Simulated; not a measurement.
`[F][AlH][SiH2]Cl` + `C1N[SiH2]1` → `[AlH2][SiH2]Cl` + `FC1N[SiH2]1` at 400 K and 1 bar (redistribution).

Computed with an electronic-structure code on PBE0-D4/def2-TZVP structures; ΔE is electronic, products minus reactants. CCSD(T)/CBS is the MP2 limit (def2-TZVPP, def2-QZVPP) plus CCSD(T) − MP2 in def2-TZVPP, frozen cores. One conformer a species, not always the lowest.

```json
{"species": "`[F][AlH][SiH2]Cl`", "CCSD(T)/CBS energy (Eh)": "-1092.58044", "H − E (kJ/mol)": "104.0", "S (J/(mol·K))": "385.2"}
{"species": "`C1N[SiH2]1`", "CCSD(T)/CBS energy (Eh)": "-384.79623", "H − E (kJ/mol)": "175.1", "S (J/(mol·K))": "290.7"}
{"species": "`[AlH2][SiH2]Cl`", "CCSD(T)/CBS energy (Eh)": "-993.29495", "H − E (kJ/mol)": "111.3", "S (J/(mol·K))": "361.4"}
{"species": "`FC1N[SiH2]1`", "CCSD(T)/CBS energy (Eh)": "-483.98117", "H − E (kJ/mol)": "158.3", "S (J/(mol·K))": "315.7"}
```

H − E and S are ideal-gas, rigid-rotor, harmonic terms from PBE0-D4/def2-TZVP, for one conformer and one mirror image of each species. 1 Eh = 2625.50 kJ/mol, R = 8.31446 J/(mol·K).

Question: By hand: ΔE, ΔH, ΔS and ΔG.

Answer: ΔE = (-993.29495) + (-483.98117) − (-1092.58044) − (-384.79623) = 0.10055 Eh = 264.0 kJ/mol. Δ(H − E) = 111.3 + 158.3 − 104.0 − 175.1 = -9.5, so ΔH = 254.5 kJ/mol. ΔS = 361.4 + 315.7 − 385.2 − 290.7 = 1.2 J/(mol·K). ΔG = 254.5 − 400 × (1.2)/1000 = 254.0 kJ/mol.

Question: By hand: the equilibrium constant, and the temperature at which ΔG would vanish if ΔH and ΔS stayed fixed.

Answer: log₁₀ K = −ΔG/(RT ln 10) = -33.2. ΔG = 0 at ΔH/ΔS = 212083 K, far beyond where these terms or the molecules hold.

The number of gas molecules stays the same, so ΔS is small and ΔH decides. A doubt of 5 kJ/mol in ΔE shifts log₁₀ K by 0.7 here. Other conformers and mirror images would add mixing entropy, several J/(mol·K) or more a flexible species. Modes under 60 cm⁻¹, often nearly free rotors, make the harmonic entropy too high. These are equilibria of isolated gas molecules and say nothing of rates. Largest T1 diagnostic: 0.013 (customary marks: 0.02 for closed shells, 0.045 for open ones).

Wall-clock times of runs on species here (7 to 8 atoms): PBE0-D4/def2-TZVPP single point (4 runs), 2.3 to 3.7 s each; MP2/def2-QZVPP single point (4 runs), 11 to 16 s each; CCSD(T)/def2-TZVPP single point (4 runs), 25 to 60 s each; PBE0-D4/def2-TZVP relaxation (4 runs), 21 to 71 s each; PBE0-D4/def2-TZVP vibrational analysis (4 runs), 58 to 98 s each. They ran on 2 threads of Arm Neoverse V1 or Intel Xeon 6975P-C. The hosts were shared, and the program was a development build.
